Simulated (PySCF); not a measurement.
**A fit for the ¹⁹F shielding**

GIAO PBE0/pcSseg-1 on GFN2-xTB geometries (PySCF 2.14.0 with density-fitted response routines, gas phase, non-relativistic):

| SMILES | Hirshfeld charge (e) of F | σ(F) (ppm) |
| --- | --- | --- |
| O[SiH2]/C(F)=C\[SiH2]O[SiH3] | -0.094 | 225.1 |
| O=C[SiH2]/C(F)=C\[SiH2]O[SiH3] | -0.098 | 210.0 |
| F/C(=C/[SiH2]O[SiH3])[SiH2]C[SiH3] | -0.099 | 204.9 |
| CC#C[SiH2]/C(F)=C\[SiH2]O[SiH3] | -0.099 | 210.1 |
| F/C([SiH3])=C\[SiH2]O[SiH3] | -0.088 | 241.1 |
| F/C(=C\[SiH2]O[SiH3])[SiH2]O[SiH3] | -0.083 | 250.8 |
| C[SiH2]/C(F)=C\[SiH2]O[SiH3] | -0.098 | 213.6 |
| C=C[SiH2]/C(F)=C/[SiH2]O[SiH3] | -0.088 | 242.9 |
| CC[SiH2]/C(F)=C\[SiH2]O[SiH3] | -0.093 | 208.9 |

(1) Fit σ(F) as a line in the Hirshfeld charge of F. How well does it hold?

(2) A further member, `O=C(O)[SiH2]/C(F)=C/[SiH2]O[SiH3]`, has x = -0.091. What does the line predict, and what does the calculation give?

Results:

(1) σ = 485.2 + 2808.9 x, with x in e; correlation +0.94, rms deviation 5.8 ppm, largest 15.1 ppm at `CC[SiH2]/C(F)=C\[SiH2]O[SiH3]`. A charge says how many electrons sit at the atom, not how easily they circulate, so such a line holds only within like compounds.

(2) The line gives 229.6 ppm; the calculation 246.6 ppm, a difference of 17.0 ppm, outside the usual scatter of the fit.

Timing: 10 timed runs behind this (PBE0/pcSseg-1 NMR shielding; inputs of 16 to 22 atoms) needed 30 to 72 s of wall time each (median 52 s), on one thread of Arm Neoverse V1 or Arm Neoverse V2. The hosts were shared with other jobs.
